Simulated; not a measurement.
Species: Ho II. Configuration: [Xe] 4f10 6s2 (not the ground configuration).

Calculated with a radial shooting solver on a logarithmic mesh with Libxc functionals: non-relativistic Kohn-Sham, PBE, spin-polarised, spherical densities, point nucleus; open shells are filled with parallel spins first (spin-orbit coupling, left out, can overturn this in heavy ions); relativity is left out, which matters for an element this heavy.

Energy parts (eV):
| part | energy |
|---|---|
| total | -328393.31 |
| kinetic | 328299.67 |
| electron-nucleus | -779705.66 |
| Hartree | 130045.16 |
| exchange-correlation | -7032.48 |

Orbitals (lengths in bohr, moments of r in powers of bohr; r(90%) holds 90 % of the orbital's charge):
orbital,occ.,eigenvalue (eV),r(90%),<r^2>,<r>,<1/r>
1s up,1,-51817.08,0.0402,0.0006846,0.02263,66.46
1s down,1,-51817.08,0.0402,0.0006846,0.02263,66.46
2s up,1,-8342.277,0.147,0.01083,0.09610,15.49
2s down,1,-8342.207,0.147,0.01083,0.09610,15.49
2p up,3,-7956.946,0.132,0.008040,0.08144,15.52
2p down,3,-7956.906,0.132,0.008039,0.08143,15.52
3s up,1,-1864.947,0.360,0.06940,0.2468,5.880
3s down,1,-1862.784,0.360,0.06932,0.2467,5.884
3p up,3,-1691.152,0.353,0.06471,0.2366,5.823
3p down,3,-1689.189,0.352,0.06463,0.2364,5.827
3d up,5,-1367.258,0.325,0.05124,0.2091,5.730
3d down,5,-1365.855,0.324,0.05115,0.2090,5.733
4s up,1,-373.4212,0.796,0.3472,0.5549,2.516
4s down,1,-369.7145,0.796,0.3475,0.5552,2.514
4p up,3,-304.0748,0.823,0.3647,0.5665,2.422
4p down,3,-300.3855,0.823,0.3652,0.5668,2.419
4d up,5,-179.6258,0.893,0.4110,0.5955,2.217
4d down,5,-175.9715,0.895,0.4124,0.5964,2.213
5s up,1,-56.4580,1.93,2.030,1.344,0.9749
5s down,1,-55.0589,1.95,2.069,1.357,0.9635
5p up,3,-37.4841,2.20,2.562,1.503,0.8645
5p down,3,-36.4011,2.23,2.625,1.522,0.8521
4f up,7,-24.8725,1.27,0.7229,0.7504,1.720
4f down,3,-21.5454,1.31,0.7673,0.7682,1.697
6s up,1,-10.0506,5.19,14.55,3.605,0.3472
6s down,1,-9.9202,5.24,14.83,3.640,0.3438

The highest occupied level is 6s down at -9.920 eV. The spin density at the nucleus is 0.347 e/bohr^3 (1s 0.002, 2s -0.295, 3s -3.332, 4s 1.095, 5s 2.631, 6s 0.246).

The run behind this needed 0.24 s (wall time) on one thread (processor not recorded).
